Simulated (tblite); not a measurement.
Start geometry of `O=C(F)c1cccc(Cl)c1` from a force field or distance geometry (Å):
```
atom  x, y, z in Å
O1     3.1137   -0.8667    0.1043
C2     2.3517    0.1016    0.0340
F3     2.9196    1.3130    0.0011
C4     0.8840    0.0118    0.0083
C5     0.2621   -1.2511    0.0705
C6    -1.1343   -1.3352    0.0348
C7    -1.8951   -0.1669   -0.0378
C8    -1.2618    1.0804   -0.0754
Cl9   -2.2147    2.5030   -0.1666
C10    0.1177    1.1716   -0.0503
H11    0.8569   -2.1605    0.1172
H12   -1.6204   -2.3096    0.0749
H13   -2.9860   -0.2386   -0.0437
H14    0.6058    2.1469   -0.0934
```

Question: What comes out of this run: GFN2-xTB geometry optimisation, gas phase in tblite?

Answer: 
```
atom  x, y, z in Å
O1     3.1146   -0.8601    0.1007
C2     2.3489    0.0410    0.0438
F3     2.8341    1.3169   -0.0042
C4     0.8837    0.0028    0.0156
C5     0.2599   -1.2452    0.0622
C6    -1.1192   -1.3228    0.0387
C7    -1.8841   -0.1693   -0.0311
C8    -1.2571    1.0692   -0.0775
Cl9   -2.2114    2.5040   -0.1648
C10    0.1235    1.1691   -0.0550
H11    0.8718   -2.1322    0.1161
H12   -1.6078   -2.2839    0.0746
H13   -2.9614   -0.2244   -0.0497
H14    0.6037    2.1346   -0.0916
```

The energy falls by 15.7 kJ/mol over 22 L-BFGS steps, the largest force on an atom goes from 3.86 to 0.008 eV/Å, and the atoms move by 0.033 Å rms after alignment. The bond that changes most is O1=C2 (carbonyl oxygen to acyl halide carbon), which shortens by 0.050 Å. Bonds longer at the end by more than 0.005 Å: 2 of 14; shorter: 9. Among the angles that change most is F3–C2–C4, from 118.6° to 112.2°. Rotational constants go from 2163, 703.4, 530.8 to 2198, 711.1, 537.3 MHz. The orientation of the end geometry is arbitrary; only internal coordinates are fixed.

Its GFN2-xTB frequencies are all real (lowest 49 cm⁻¹). The numbers are those of one conformer. 3 starts were optimised and ended at 0.00, 0.00 and 0.05 kcal/mol (GFN2-xTB); the lowest of these is shown.

All values are computed, not measured.

Wall time of the runs with 14 atoms in the input: GFN2-xTB geometry optimisation, 0.26 s; GFN2-xTB harmonic vibrations run, 0.83 s. They ran on one thread of Arm Neoverse N1. This isn't a like-for-like benchmark. The hosts were shared with other jobs, which can slow a run.
